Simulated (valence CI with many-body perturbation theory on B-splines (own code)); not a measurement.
# Db XLI in brief

Level of theory: configuration interaction combined with many-body perturbation theory (CI+MBPT): five valence electrons over a frozen Dirac-Fock core [Kr] 4d10 4f14, radial functions for each j: 9 s, 9 p, 8 d, 6 f, 3 g, 1 h, with the one-electron correlation potential Σ1, the two-electron term Σ2, the three-electron term Σ3, Breit, model QED; selected CI, second order for the rest, scaled by the run's own slope (own B-spline code, finite nucleus).

The last digits are not significant, and no measured levels were compared; by estimate large intervals hold to a few tenths of a per cent, small ones and those within an open d or f shell to about a per cent. The list stops below the first excitations out of the core. The start configuration was taken from a lighter ion of the sequence.

Levels are named by their leading jj configuration (3d3/2^4 stands for four electrons in 3d with j = 3/2), which in mixed levels can hold well under half, so a name can repeat and another be missing.

Rates and lifetimes use the calculated energies. Strong lines usually hold to 10 to 20 %, long lifetimes can be off by a factor of two.

(1) What is the ground level?

(2) Where does the other parity begin?

(3) Name the longest-lived excited levels whose lifetime is computed, and their main decay.

(4) What is the ionisation energy?

(5) How well does LS coupling describe the low levels?

(6) Among levels below 2434100 cm⁻¹, which E1 lines absorb most strongly from the ground level?

Answers

(1) (5s^2 5p1/2^2 5p3/2) J=3/2, composition 49 % 5s2 5p3 2P° + 27 % 5s2 5p3 2D° + 24 % 5s2 5p3 4S°, g = 1.343.

(2) At (5s^2 5p1/2^2 5d3/2) J=3/2, 1180400 cm⁻¹.

(3) (5s^2 5p1/2 5p3/2^2) J=5/2 at 1377000 cm⁻¹ lives 52.9 ns, mostly by E2 to (5s^2 5p1/2^2 5p3/2) J=3/2; (5s^2 5p1/2 5p3/2^2) J=1/2 at 1420900 cm⁻¹ lives 31.2 ns, mostly by M1 to (5s^2 5p1/2^2 5p3/2) J=3/2; (5s^2 5p1/2 5p3/2^2) J=3/2 at 1344400 cm⁻¹ lives 23.1 ns, mostly by M1 to (5s^2 5p1/2^2 5p3/2) J=3/2.

(4) 1519.3 eV.

(5) Among the lowest 9 levels the leading LS term, summed over configurations, holds 63 % on average. For single configurations the figures are 62 % in LS and 98 % in jj coupling. Terms mix most in the J = 5/2 level at 1465400 cm⁻¹, where the leading one holds 35 %.

(6) to (5s 5p1/2^2 5p3/2^2) J=3/2 at 4.498 nm, f = 0.572; to (5s^2 5p1/2^2 5d5/2) J=5/2 at 6.824 nm, f = 0.562; to (5s 5p1/2^2 5p3/2^2) J=5/2 at 4.714 nm, f = 0.198.

The calculation behind this took 74 s of wall time on one thread of Intel Xeon 6975P-C (Granite Rapids). The host was shared with other jobs.
